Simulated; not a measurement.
Cartesian coordinates in Å:
```
O 0.414 -0.305 2.180
C 0.143 -0.061 0.954
Al -0.991 1.093 -0.325
F -2.597 0.655 -0.271
N 0.076 -0.118 -1.350
B 0.729 -0.783 -0.335
F 1.636 -1.769 -0.347
H 1.059 -1.029 2.283
H -0.669 2.636 -0.457
H 0.200 -0.318 -2.332
```

Charge 0, multiplicity 1. The bonds changed during the relaxation, so this is another structure than the one it started from.

Problem. List the PBE/def2-TZVPP orbital energies in eV (the Gaussian-basis code of the program). (Estimate.)

Solution. The calculation gave: Occupied: -1505.94, -660.52, -658.00, -513.86, -380.74, -271.72, -178.40, -106.19, -68.20, -68.15, -68.09, -30.45, -29.26, -27.31, -21.52, -17.88, -15.35, -13.37, -12.83, -11.94, -11.43, -11.11, -10.28, -9.89, -9.07, -8.67, -8.48, -7.78, -7.23, -6.37. Lowest empty: -4.39, -1.23, 0.05, 0.31, 0.58, 1.01, 1.40, 2.09.
